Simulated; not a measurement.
Results of a calculation; reference values are marked as such.
Th+, 89 electrons, occupied as [Rn] 6d1 7s2. Code: a radial shooting solver on a logarithmic mesh with Libxc functionals. Model: Dirac Kohn-Sham, LDA (Slater exchange, Perdew-Zunger correlation), spin-unpolarised, spherical densities, point nucleus; open shells fill j = l - 1/2 first.

Spin-orbit splittings of the eigenvalues, e(l+1/2) - e(l-1/2), with zeta = 2 splitting/(2l+1) and mean radii in bohr:

| shell | occ. | splitting (eV) | zeta (eV) | <r> j=l-1/2 | <r> j=l+1/2 |
|---|---|---|---|---|---|
| 2p | 6 | 3431 | 2288 | 0.04747 | 0.05743 |
| 3p | 6 | 785.8 | 523.9 | 0.1431 | 0.1611 |
| 3d | 10 | 161.3 | 64.51 | 0.1390 | 0.1444 |
| 4p | 6 | 202.8 | 135.2 | 0.3304 | 0.3667 |
| 4d | 10 | 37.49 | 15.00 | 0.3645 | 0.3755 |
| 4f | 14 | 9.560 | 2.732 | 0.3677 | 0.3732 |
| 5p | 6 | 46.78 | 31.19 | 0.7282 | 0.8079 |
| 5d | 10 | 6.870 | 2.748 | 0.9138 | 0.9424 |
| 6p | 6 | 8.046 | 5.364 | 1.709 | 1.929 |
| 6d | 1 | 0.6318 | 0.2527 | 2.797 | 2.912 |

Time and hardware: the calculation behind this took 0.27 s of wall time on one thread of Arm Neoverse N1. The host was shared with other jobs.
